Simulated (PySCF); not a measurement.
Species: C6H6N (doublet state).
Z-matrix (Å and degrees, GFN2-xTB geometry), rows numbered from 1:
```
N 
C   1  1.2282
C   2  1.3110  1  152.89
C   3  1.2403  2  163.54  1   179.21
C   4  1.4139  3  164.90  2  -179.97
C   5  1.5154  4  118.54  3  -145.07
C   6  1.4879  5   60.59  4  -108.02
H   1  1.0133  2  121.26  3  -179.80
H   5  1.0882  4  115.94  3     0.96
H   6  1.0795  5  117.29  7  -109.54
H   6  1.0796  5  117.40  7   108.63
H   7  1.0794  5  117.27  6   109.48
H   7  1.0794  5  117.48  6  -108.74
```

The hyperfine couplings belong to this conformer and change with its torsions.

Identity: `[H]/N=[C]/C#CC1CC1` [radical].

Method: UKS B3LYP, pcH-1 on C H N, non-relativistic, mean-field spin-orbit, GIAO in PySCF 2.14.0. Isolated species at its GFN2-xTB geometry (one conformer only). The geometry wasn't refined by DFT: couplings that depend on bond lengths, twists or pyramidal angles can differ widely from those at the functional's own minimum. Stability of the SCF solution: not tested.

Q: Give the principal g shifts and their parts.

A: 
```csv
Δg (ppt),1,2,3
relativistic mass correction,-0.17,-0.17,-0.17
gauge correction,0.04,0.00,-0.03
orbital Zeeman/spin–orbit,-6.31,-0.01,0.87
total,-6.44,-0.18,0.67
```

So g = 1.99588, 2.00214, 2.00299 and g_iso = 2.00034; the tensor is close to axial: the two nearest values differ by 12 % of g3 − g1. Axes: g1 points within 3° of the C4–C5 bond.

Q: What are the electron Larmor frequencies g μB B/h along the three axes at 330 mT?

A: 9.2185, 9.2474, 9.2513 GHz for g1, g2 and g3, a range of 32.9 MHz.

Q: How much does each term add to the isotropic shift?

A: The orbital-Zeeman/spin–orbit term -1.82, the mass correction -0.17 and the gauge correction 0.00 ppt, for a total of -1.98 ppt. The orbital-Zeeman/spin–orbit term is the largest in size. The mass correction is the same along every axis, so the anisotropy comes from the other two: their spans along these axes are 0.07 (gauge) and 7.18 ppt (orbital Zeeman/spin–orbit).

Q: What effective moment and Curie constant follow for a powder?

A: With the mean of g² = 4.0014 and S(S+1) = 0.75: μ_eff = √(⟨g²⟩S(S+1)) = 1.732 μB and χT = 0.12505·⟨g²⟩·S(S+1) = 0.375 cm³ K/mol (cgs; spin-Hamiltonian part alone).

Q: In a frozen sample, at which fields do the three g values resonate at 9.5, 34, 94 and 263 GHz (hyperfine left aside), and which band first spreads them over more than twice a line width of 0.3 mT?

A: 
| band | GHz | B(g3) mT | B(g2) mT | B(g1) mT | spread mT |
| --- | --- | --- | --- | --- | --- |
| X | 9.5 | 338.87 | 339.01 | 340.08 | 1.21 |
| Q | 34.0 | 1212.80 | 1213.31 | 1217.12 | 4.32 |
| W | 94.0 | 3353.03 | 3354.46 | 3364.98 | 11.95 |
| J | 263.0 | 9381.35 | 9385.35 | 9414.78 | 33.43 |

The spread grows in proportion to the frequency. X band is the first where it exceeds 0.6 mT.

Largest spin populations (Mulliken): C2 (+0.49), C4 (+0.49), C3 (-0.16) and N1 (+0.13).

The HOMO–LUMO gaps are 3.15 eV among the α and 5.12 eV among the β orbitals.

Cost: the PySCF run behind this (13 atoms in its input) took 57 s (wall time) on one thread of Intel Xeon at 2.7 GHz, with a peak memory of 0.89 GiB. The host was shared with other jobs.
